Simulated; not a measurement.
Species: the plutonium ion Pu+. Configuration: [Rn] 5f6 7s1.

All-electron calculation, scalar-relativistic Kohn-Sham, r2SCAN, spin-polarised, spherical densities, finite nucleus; open shells are filled with parallel spins first (spin-orbit coupling, left out, can overturn this in heavy ions); meta-GGA in the generalised Kohn-Sham scheme; Fermi nuclear charge, rms radius 5.8948 fm. Program: a radial shooting solver on a logarithmic mesh with Libxc functionals.

Energy parts (eV):
| part | energy |
|---|---|
| total | -804168.32 |
| kinetic | 953082.88 |
| electron-nucleus | -2041985.77 |
| Hartree | 298097.99 |
| exchange-correlation | -13363.42 |

Orbitals (lengths in bohr, moments of r in powers of bohr; r(max) is where P^2 peaks):
orbital  occ.  eigenvalue (eV)    r(max)
1s up       1        -122315.8  0.007815
1s down     1        -122315.8  0.007815
2s up       1        -23100.83   0.04671
2s down     1        -23100.84   0.04671
2p up       3        -19056.22   0.04015
2p down     3        -19056.23   0.04015
3s up       1        -5891.747    0.1323
3s down     1        -5890.924    0.1323
3p up       3        -4770.863    0.1356
3p down     3        -4770.004    0.1356
3d up       5        -3825.116    0.1111
3d down     5        -3824.468    0.1111
4s up       1        -1531.662    0.2944
4s down     1        -1531.261    0.2945
4p up       3        -1164.463    0.3154
4p down     3        -1164.198    0.3155
4d up       5        -803.3012    0.3184
4d down     5        -802.9770    0.3184
4f up       7        -425.3535    0.2761
4f down     7        -424.6655    0.2762
5s up       1        -347.8663    0.6105
5s down     1        -345.4836    0.6090
5p up       3        -234.0733    0.6785
5p down     3        -230.6753    0.6762
5d up       5        -115.4164    0.7638
5d down     5        -111.0763    0.7606
5f up       6          -9.2129    0.9911
5f down     0          -4.8003    0.9901
6s up       1         -57.4771     1.297
6s down     1         -53.5771     1.306
6p up       3         -30.1827     1.555
6p down     3         -27.3750     1.574
7s up       1          -9.4182     3.327

The highest occupied level is 5f up at -9.213 eV. The electron density at the nucleus is 8.022e+06 e/bohr^3 (large components only).

Cost: the calculation behind this needed 0.33 s (wall time) on one thread (processor not recorded).
